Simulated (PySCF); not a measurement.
[Sm(OCH3)2]+ at several levels of theory

Computed with PySCF 2.14.0 (density fitting, no spin-orbit coupling) at the geometry relaxed with PBE0:

```xyz
11
[Sm(OCH3)2]+ (singlet in the valence; each metal's 4f electrons, 5 of them, lie in its core potential, out of spins and levels)
Sm    0.0000    0.0000   -1.0097
O     1.6279    0.0000    0.1506
C     2.5855    0.0000    1.1786
H     3.6006    0.0000    0.7511
H     2.4704    0.8938    1.8119
H     2.4704   -0.8938    1.8119
O    -1.6279    0.0000    0.1506
C    -2.5855    0.0000    1.1786
H    -3.6006    0.0000    0.7511
H    -2.4704   -0.8938    1.8119
H    -2.4704    0.8938    1.8119
```

```tsv
level	basis	state	HOMO (eV)	gap (eV)	charge on Sm1 (e)	population of f-type functions on Sm1 (polarisation alone where 4f lies in the core)	dipole about the centre of mass (D)	largest force component (eV/Å)
PBE0	Sm lcecp-1-SVP with ECP51, O def2-SVP, C def2-SVP, H def2-SVP	singlet	-11.95	5.46	1.42	0.09	3.24	0.01
r2SCAN	the same	singlet	-10.76	4.12	1.39	0.09	3.06	0.40
```

In the lcecp rows the 4f levels are missing from HOMO and gap, and the state counts the valence alone.

Charges are Mulliken's, which hang on the basis. The relaxation used the grid (50, 194), these runs (75, 302) or, all-electron (x2c bases, spin-free X2C Hamiltonian), (99, 590).

Q: What does HF with Sm lcecp-1-SVP with ECP51, O def2-SVP, C def2-SVP, H def2-SVP give here?

A: state singlet, HOMO (eV) -15.55, gap (eV) 11.10, charge on Sm1 (e) 1.82, population of f-type functions on Sm1 (polarisation alone where 4f lies in the core) 0.10, dipole about the centre of mass (D) 4.56, largest force component (eV/Å) 0.55. Time: 5.5 s on 2 threads of Intel(R) Xeon(R) Platinum 8259CL CPU @ 2.50GHz (Skylake/Cascade Lake), on a shared host, from an already converged density.

In the first row's basis the gap widens with exact exchange: 4.1 eV for r2SCAN (none); 5.5 eV for PBE0 (a fixed share); 11.1 eV for Hartree–Fock (rising or full at long range).

A frequency check found unstable modes (2, the lowest at -32 cm⁻¹), so the relaxed geometry is a saddle point, or these are noise. An lcecp potential fixes the number of 4f electrons, so in runs with it no electron can move into or out of that shell.
